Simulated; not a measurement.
Ionisation ladder of praseodymium, from Pr22+ to Pr43+. Each ion is in the ground configuration listed by NIST, and IE = E(next ion) - E(this ion). Calculated with a radial shooting solver on a logarithmic mesh with Libxc functionals: scalar-relativistic Kohn-Sham, BLYP, spin-polarised, spherical densities, finite nucleus; open shells are filled with parallel spins first (spin-orbit coupling, left out, can overturn this in heavy ions); Fermi nuclear charge, rms radius 4.8919 fm.

species      configuration  E (hartree)  IE, Delta-SCF (eV)  IE, NIST (eV)       kind  error (eV)
Pr22+             [Kr] 4d1   -9030.1884              662.18            663     theory        -0.8
Pr23+                 [Kr]   -9005.8535              812.19            803     theory        +9.2
Pr24+    [Ar] 3d10 4s2 4p5   -8976.0061              849.21            840     theory        +9.2
Pr25+    [Ar] 3d10 4s2 4p4   -8944.7983              886.11            880     theory        +6.1
Pr26+    [Ar] 3d10 4s2 4p3   -8912.2342              934.01            920     theory       +14.0
Pr27+    [Ar] 3d10 4s2 4p2   -8877.9101              972.66            985     theory       -12.3
Pr28+    [Ar] 3d10 4s2 4p1   -8842.1656              1010.9           1028     theory       -17.1
Pr29+        [Ar] 3d10 4s2   -8805.0142              1132.0           1124     theory        +8.0
Pr30+        [Ar] 3d10 4s1   -8763.4135              1176.3           1170  semi-emp.        +6.4
Pr31+            [Ar] 3d10   -8720.1865              2027.6           2019     theory        +8.6
Pr32+             [Ar] 3d9   -8645.6722              2119.1           2108     theory       +11.1
Pr33+             [Ar] 3d8   -8567.7966              2211.7           2202     theory        +9.7
Pr34+             [Ar] 3d7   -8486.5167              2305.4           2304     theory        +1.4
Pr35+             [Ar] 3d6   -8401.7935              2400.0           2400     theory        0.0
Pr36+             [Ar] 3d5   -8313.5933              2523.3           2501     theory       +22.3
Pr37+             [Ar] 3d4   -8220.8623              2622.9           2628     theory        -5.1
Pr38+             [Ar] 3d3   -8124.4714              2723.6           2729     theory        -5.4
Pr39+             [Ar] 3d2   -8024.3801              2825.3           2838     theory       -12.7
Pr40+             [Ar] 3d1   -7920.5529              2927.7           2941     theory       -13.3
Pr41+                 [Ar]   -7812.9606              3268.4           3227     theory       +41.4
Pr42+         [Ne] 3s2 3p5   -7692.8491              3358.8           3319     theory       +39.8
Pr43+         [Ne] 3s2 3p4   -7569.4169              3448.1           3419     theory       +29.1

Reference values: NIST Atomic Spectra Database (exp. = measured, semi-emp. = semi-empirical, theory = theoretical value adopted there). The ionisation energy per charge of the ion left behind rises most, in proportion, at Pr31+ ([Ar] 3d10), from 37.944 to 63.364 eV. Open shells are spherical and high-spin; term and fine-structure splittings are not resolved. Spin-orbit splitting is averaged out at the scalar-relativistic level.

Cost: 23 timed runs behind this took 0.11 to 0.19 s of wall time each (median 0.14 s), on one thread (processor not recorded).
